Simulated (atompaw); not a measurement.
## PBE PAW (atompaw) dataset for americium (Am), scalar-relativistic all-electron reference.

atompaw 4.2.0.5 input, output lines left out:

```
Am 95
GGA-PBE scalarrelativistic loggrid 2001 logderivrange -6 5 276
7 7 6 5 0 0
7 0 1
7 1 0
6 2 0
5 3 7
0 0 0
c
c
c
c
c
v
v
c
c
c
c
v
v
c
c
c
v
c
v
3
3.00 2.55 2.75 2.95
n
n
y
-0.05
n
y
0.4
n
custom polynom vanderbiltortho besselshape
4 0.5 vpsmatchnc
1.95
3.00
1.95
3.00
3.00
3.00
3.00
3.00
```

All-electron outer shells of the reference configuration (PBE, scalar-relativistic, ld1.x):

```
shell  level (eV)  outermost node (bohr)  outermost maximum (bohr)
   5p     -239.00                   0.39                      0.67
   5d     -117.42                   0.41                      0.75
   6s      -57.16                   0.73                      1.26
   6p      -29.20                   0.83                      1.52
   7s       -9.03                   1.65                      3.27
   5f       -8.81                   0.41                      0.96
   6d       -6.73                   1.01                      2.33
   7p       -5.08                   2.11                      4.46
```

Task: Estimate the cutoffs (Ry, on a coarse ladder) from which the occupation-weighted sum of valence levels, in a spherical-Bessel basis at the reference potential, stays within 10 and 1 mRy of its value at 400 Ry.

Result: 18 Ry and 25 Ry.

Task: What does a ghost test show?

Result: No extra level below or beside the all-electron valence levels (s, p, d, f tested). The logarithmic derivative shows an extra or strongly shifted pseudo pole above the reference energy (s near 0.11 Ry).

Task: Is the overlap operator S = 1 + Σ q|β⟩⟨β| positive definite (Bessel basis up to 400 Ry)?

Result: Yes: its lowest eigenvalue is 0.47 (s channel).

Cost: the atompaw run behind this needed 12 s (wall time) on one thread (processor not recorded).
